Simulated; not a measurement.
C₄H₃Al, SMILES `C#CC#[C][AlH2]`, relaxed with RKS PBE0-D4/def2-TZVP from a PBE-D4/def2-SVP geometry. The force threshold is 0.005 eV/Å; the program also tests the step.

The species carries charge 0 and has multiplicity 1.

Start:

```xyz
8

C     2.630   -1.771   -0.150
C     1.608   -1.084   -0.091
C     0.477   -0.323   -0.026
C    -0.555    0.373    0.032
Al   -2.142    1.442    0.121
H     3.528   -2.371   -0.201
H    -2.945    1.499    1.497
H    -2.601    2.235   -1.183
```

| step | energy (eV) | largest force (eV/Å) | largest move (Å) |
| --- | --- | --- | --- |
| 1 | -10783.2124 | 1.720 | 0.000 |
| 2 | -10783.2860 | 0.181 | 0.051 |
| 3 | -10783.2867 | 0.030 | 0.005 |
| 4 | -10783.2867 | 0.003 | 0.001 |

End:

```xyz
8

C     2.597   -1.749   -0.148
C     1.598   -1.076   -0.090
C     0.470   -0.317   -0.026
C    -0.540    0.364    0.031
Al   -2.119    1.426    0.120
H     3.480   -2.341   -0.198
H    -2.914    1.482    1.483
H    -2.573    2.211   -1.172
```

It took 31 s on 2 threads of an Arm Neoverse N1 on a shared host, with 0.38 GiB of host memory at the peak.
